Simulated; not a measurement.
Coulomb parameter of the 5f shell of the berkelium ion Bk3+ in the model configuration [Rn] 5f7 6d1, as a second difference U = [E(n + 0.5) + E(n - 0.5) - 2 E(n)] / (0.5)^2 with all orbitals relaxed. "Bare": the charge of the atom changes with n. "Screened": the 6d shell takes up the change at fixed total charge, which measures U(5f,5f) + U(6d,6d) - 2 U(5f,6d). All-electron calculation, Dirac Kohn-Sham, BLYP, spin-unpolarised, spherical densities, finite nucleus; open shells are shared between the two j in proportion to 2j + 1; Fermi nuclear charge, rms radius 5.82 fm (estimated from 0.836 A^(1/3) + 0.57 fm). Program: a radial shooting solver on a logarithmic mesh with Libxc functionals.

case	configuration	E - E(n) (eV)
start	[Rn] 5f7 6d1	0.000
bare +0.5	[Rn] 5f7.5 6d1	-15.948
bare -0.5	[Rn] 5f6.5 6d1	19.762
screened +0.5	[Rn] 5f7.5 6d0.5	-5.079
screened -0.5	[Rn] 5f6.5 6d1.5	5.811

U(bare) = 15.256 eV, U(screened by 6d) = 2.928 eV.

Timing: 5 timed runs behind this took 0.16 to 0.18 s of wall time each (median 0.16 s), on one thread (processor not recorded).
